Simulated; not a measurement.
Results of a calculation; reference values are marked as such.
Rf3+, 101 electrons, occupied as [Rn] 5f13.5 6d0.5 7s1 (fractional occupations, a model configuration). Level of theory: scalar-relativistic Kohn-Sham, PBEsol, spin-polarised, spherical densities, finite nucleus; open shells are filled with parallel spins first (spin-orbit coupling, left out, can overturn this in heavy ions); Fermi nuclear charge, rms radius 5.95 fm (estimated from 0.836 A^(1/3) + 0.57 fm) (a radial shooting solver on a logarithmic mesh with Libxc functionals).

Normalised radial functions P(r) = r R(r), r in bohr:

r	6s down	6d up
0.0004831	0.0707	0.0000
0.00066	0.0850	0.0000
0.0008945	0.1007	0.0000
0.001222	0.1180	0.0000
0.00167	0.1355	0.0001
0.002263	0.1509	0.0001
0.003091	0.1617	0.0003
0.004223	0.1625	0.0007
0.005723	0.1470	0.0015
0.007819	0.1068	0.0032
0.01068	0.0361	0.0069
0.01448	-0.0599	0.0142
0.01978	-0.1662	0.0286
0.02702	-0.2340	0.0539
0.03662	-0.1996	0.0918
0.05003	-0.0220	0.1390
0.06834	0.2281	0.1711
0.09262	0.3262	0.1441
0.1265	0.0721	0.0196
0.1729	-0.3606	-0.1600
0.2343	-0.3783	-0.2324
0.3201	0.2268	-0.0578
0.4373	0.6448	0.2524
0.5926	0.1035	0.3429
0.8096	-0.8477	0.0406
1.106	-1.1338	-0.4346
1.499	-0.7366	-0.7397
2.048	-0.2623	-0.7450
2.798	-0.0487	-0.5088
3.792	-0.0043	-0.2296
5.18	-0.0001	-0.0590
7.077	0.0000	-0.0071

6s down: eigenvalue -107.80 eV, 5 radial nodes at r = 0.0121, 0.0515, 0.133, 0.290, 0.613 bohr, <r> = 1.13 bohr, 90 % of the charge inside 1.60 bohr. 6d up: eigenvalue -28.355 eV, 3 radial nodes at r = 0.131, 0.340, 0.832 bohr, <r> = 2.08 bohr, 90 % of the charge inside 3.08 bohr.

Run time: the run behind this needed 0.49 s of wall time on one thread (processor not recorded).
